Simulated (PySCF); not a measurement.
## Two-component Hartree-Fock for Rn⁴⁺ (radon, charge +4)

Start: [Xe] 4f14 5d10 6s2 6p2; 6p1/2 filled at m_j = -1/2, +1/2. Calculated with PySCF 2.14 in x2c-TZVPPall-2c (11s11p9d3f, 110 functions): generalised Hartree-Fock with the X2C-1e Hamiltonian and a Gaussian nucleus; one run each with spin-orbit coupling (SO) switched off, then screened by Boettger's factors.

| spinor shell | electrons | ε, spin-free (eV) | ε, screened SO (eV) | weight of nominal j (screened SO) | rms radius, screened SO (bohr) |
| --- | --- | --- | --- | --- | --- |
| 1s1/2 | 2 | -99027.5 | -98974.6 | 1.000 | 0.0169 |
| 2s1/2 | 2 | -18236.1 | -18218.7 | 1.000 | 0.0683 |
| 2p1/2 | 2 | -15500.1 | -17504.1 | 1.000 | 0.0575 |
| 2p3/2 | 4 | -15500.1 | -14749.4 | 1.000 | 0.0663 |
| 3s1/2 | 2 | -4583.5 | -4577.0 | 1.000 | 0.174 |
| 3p1/2 | 2 | -3799.0 | -4254.2 | 1.000 | 0.166 |
| 3p3/2 | 4 | -3799.0 | -3623.1 | 1.000 | 0.183 |
| 3d3/2 | 4 | -3029.5 | -3105.3 | 1.000 | 0.160 |
| 3d5/2 | 6 | -3029.5 | -2973.4 | 1.000 | 0.165 |
| 4s1/2 | 2 | -1168.3 | -1165.6 | 1.000 | 0.379 |
| 4p1/2 | 2 | -907.23 | -1022.3 | 1.000 | 0.381 |
| 4p3/2 | 4 | -907.23 | -861.30 | 1.000 | 0.416 |
| 4d3/2 | 4 | -612.61 | -629.37 | 1.000 | 0.420 |
| 4d5/2 | 6 | -612.61 | -598.54 | 1.000 | 0.431 |
| 4f5/2 | 6 | -290.69 | -292.92 | 1.000 | 0.440 |
| 4f7/2 | 8 | -290.69 | -285.82 | 1.000 | 0.443 |
| 5s1/2 | 2 | -272.50 | -271.04 | 1.000 | 0.821 |
| 5p1/2 | 2 | -193.49 | -216.80 | 1.000 | 0.871 |
| 5p3/2 | 4 | -193.49 | -182.90 | 1.000 | 0.951 |
| 5d3/2 | 4 | -100.09 | -102.07 | 1.000 | 1.12 |
| 5d5/2 | 6 | -100.09 | -96.909 | 1.000 | 1.15 |
| 6s1/2 | 2 | -66.801 | -66.275 | 1.000 | 1.88 |
| 6p1/2 | 2 | -50.290 | -52.432 | 1.000 | 2.10 |

| quantity | spin-free | screened SO |
| --- | --- | --- |
| E (hartree) | -23533.35559 | -23586.09471 |
| M_J | 0 | 0 |
| ⟨J²⟩ | 2.005 | 0.000 |
| ⟨L²⟩ | 2.003 | 1.533 |
| ⟨S²⟩ | 2.002 | 1.533 |

Breit and QED terms are absent; they matter most for the inner s and p1/2 levels.

Densities and radii are taken from the X2C orbitals without a picture-change correction, which distorts them close to the nucleus.

Without spin-orbit coupling the j labels of p, d and f shells carry no meaning; the spin-free column gives the mean over the occupied spinors of each nl shell.

Of two timed runs behind this, the shorter took 5.5 s of wall time and the longer 12 s, on one thread of Arm Neoverse V2. The hosts were shared with other jobs, which can slow a run. Work shared with other runs, such as the integrals, isn't counted.
